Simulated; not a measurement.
Reactions of `CBO[SiH2][SiH3]`.

Computed with an electronic-structure code on PBE0-D4/def2-TZVP structures; ΔE is electronic, products minus reactants. CCSD(T)/CBS adds triple-zeta CCSD(T) − MP2 to the extrapolated MP2 energy (def2 sets, frozen cores). This one scheme is used for every species. Functionals use def2-TZVPP. Each species was taken in one conformer, which may not be the lowest. Close contacts that the SMILES don't draw, and that count in the energies: S···B 2.13 Å in `CB[SiH](O)S`.

| reaction | r2SCAN-D4 (eV) | ωB97X-V (eV) | CCSD(T)/CBS(def2) (eV) |
| --- | --- | --- | --- |
| `CBO[SiH2][SiH3]` + `N[SiH2][SiH](O)S` → `CB[SiH](O)S` + `N[SiH2]O[SiH2][SiH3]` | 0.23 | 0.35 | 0.29 |
| `CBO[SiH2][SiH3]` + `C=CCO` → `CBCO` + `C=CO[SiH2][SiH3]` | 1.78 | 1.80 | 1.90 |
| `CBO[SiH2][SiH3]` + `BC(=O)O` → `B[SiH2][SiH3]` + `CBOC(=O)O` | 1.12 | 1.13 | 1.23 |
| `CBO[SiH2][SiH3]` + `O=CO` → `CBOC=O` + `O[SiH2][SiH3]` | 0.33 | 0.32 | 0.30 |
| `CBO[SiH2][SiH3]` + `C=N` → `C=NBC` + `O[SiH2][SiH3]` | 0.18 | 0.33 | 0.33 |
| `CBO[SiH2][SiH3]` + `NC[SiH3]` → `CBNC[SiH3]` + `O[SiH2][SiH3]` | -0.11 | -0.07 | -0.09 |
| `CBO[SiH2][SiH3]` + `O[SiH2][SiH3]` → `CB[SiH2]O` + `[SiH3]O[SiH2][SiH3]` | 0.64 | 0.59 | 0.57 |
| `CBO[SiH2][SiH3]` + `N[SiH2]F` → `F[SiH2]N[SiH2][SiH3]` + `CBO` | 0.26 | 0.26 | 0.25 |
| `CBO[SiH2][SiH3]` + `F[Si](F)([SiH3])Cl` → `F[Si]([SiH3])([SiH3])Cl` + `CBO[SiH2]F` | -0.04 | -0.04 | -0.07 |
| `CBO[SiH2][SiH3]` + `[NH2][AlH][CH]([SiH3])Cl` → `CBC([SiH3])Cl` + `[NH2][AlH][O][SiH2][SiH3]` | -0.37 | -0.35 | -0.37 |

Largest T1 diagnostic: 0.019, for `BC(=O)O`.

Wall-clock times of runs on species here (5 to 15 atoms): PBE0-D4/def2-TZVPP single point (28 runs), 0.8 to 5.5 s each on 2 to 4 threads, plus one NVIDIA H100 GPU for one of the runs; CCSD(T)/def2-TZVPP single point (28 runs), 2.4 s to 18 min each on 2 to 4 threads, plus one NVIDIA H100 GPU for 2 of the runs. They ran on various AMD EPYC, Arm Neoverse and Intel Xeon processors (where recorded). Some hosts and some GPUs were shared, and the program was a development build.
